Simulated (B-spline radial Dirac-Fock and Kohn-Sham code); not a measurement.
**Scattering functions of Rn⁴¹⁺**

System: radon as Rn⁴¹⁺ in the configuration [Kr] 4d9.

The run's input, task.json:

```json
{"items": [{
  "Z": 86,
  "q": 41,
  "cfg": [[1, 0, 2], [2, 0, 2], [2, 1, 6], [3, 0, 2], [3, 1, 6], [3, 2, 10], [4, 0, 2], [4, 1, 6], [4, 2, 9]],
  "A": 222,
  "rrms": 5.6915,
  "do": ["scatter"],
  "s": [0.0, 0.05, 0.1, 0.15, 0.2, 0.25, 0.3, 0.35, 0.4, 0.45, 0.5, 0.6, 0.7, 0.8, 0.9, 1.0, 1.1, 1.2, 1.4, 1.6, 1.8, 2.0, 2.5, 3.0, 3.5, 4.0, 5.0, 6.0],
  "pz": [0, 0.1, 0.2, 0.3, 0.4, 0.5, 0.6, 0.8, 1.0, 1.2, 1.4, 1.6, 1.8, 2.0, 2.5, 3.0, 4.0, 5.0, 7.0, 10.0, 15.0, 20.0, 30.0, 40.0, 60.0, 100.0],
  "hv_scatter": [1000, 2000, 5000, 8047.8, 17479.3, 30000, 500000, 1000000]
}]}
```

Command: `python xray_run.py task.json out`

The computed values come from a radial atomic solver: configuration-average Dirac-Fock orbitals. f₀ is the Fourier transform of the spherical electron density, S the Waller-Hartree incoherent function, and s = sin θ/λ. The electron scattering factor follows from the Mott-Bethe formula f_e = 0.023934 Å⁻¹·(Z − f₀)/s².

```
s (Å⁻¹)      f₀       S  f_e (Å)
      0  45.000   0.000        –
   0.05  44.947   0.044  393.025
    0.1  44.788   0.174   98.636
   0.15  44.526   0.388   44.117
    0.2  44.163   0.682   25.033
   0.25  43.703   1.052   16.197
    0.3  43.152   1.490   11.395
   0.35  42.515   1.990    8.496
    0.4  41.798   2.544    6.612
   0.45  41.011   3.144    5.317
    0.5  40.159   3.781    4.389
    0.6  38.299   5.138    3.171
    0.7  36.287   6.558    2.428
    0.8  34.192   7.994    1.937
    0.9  32.079   9.412    1.593
      1  30.005  10.793    1.340
    1.1  28.016  12.126    1.147
    1.2  26.149  13.409    0.995
    1.4  22.868  15.830    0.771
    1.6  20.232  18.074    0.615
    1.8  18.187  20.143    0.501
      2  16.607  22.024    0.415
    2.5  13.796  25.878    0.276
      3  11.540  28.727    0.198
    3.5   9.482  30.948    0.149
      4   7.771  32.774    0.117
      5   5.658  35.628    0.077
      6   4.690  37.733    0.054
```

f₀ starts at the number of electrons, 45, and has fallen to half at s ≈ 1.43 Å⁻¹. The sum of ⟨r²⟩ over the electrons is 2.881 bohr². For an ion f_e diverges as s goes to zero, because of the net charge.
